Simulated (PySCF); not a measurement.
Al(H)2(Cl)(HOMe) (CH₆AlClO), SMILES CO.[Cl][AlH2] (of its parts, which are bonded in the computed structure), neutral, multiplicity 1. Atoms are numbered in the order given.

```xyz
10

Al     1.0750     0.1468     0.3489
H      1.0718     0.5581     1.8879
H      2.2827     0.5417    -0.6111
Cl     0.0364    -1.6908    -0.0582
C     -1.6511     1.3934    -0.0963
O     -0.2627     1.3779    -0.4293
H     -1.8325     2.0083     0.7976
H     -1.9252     0.3504     0.1036
H     -2.2344     1.7661    -0.9493
H      0.0519     2.2271    -0.7626
```

Geometry optimised at PBE0-D3(BJ)/def2-SVP.

All values below come from PBE/def2-TZVP run with PySCF.

The molecule is in vacuum.

```yaml
total_energy: -819.23354 hartree
highest_occupied_level: -6.28 eV
lowest_empty_level: -1.29 eV
orbital_gap: 4.99 eV
dipole_moment: 5.69 D
quadrupole, principal values (traceless, Buckingham form, about the centre of nuclear charge): -7.78, -2.90, 10.68 D·Å
mean_static_polarisability: 59.7 bohr³ (8.85 Å³)
polarisability_principal_values: 53.6, 61.8, 63.8 bohr³
```
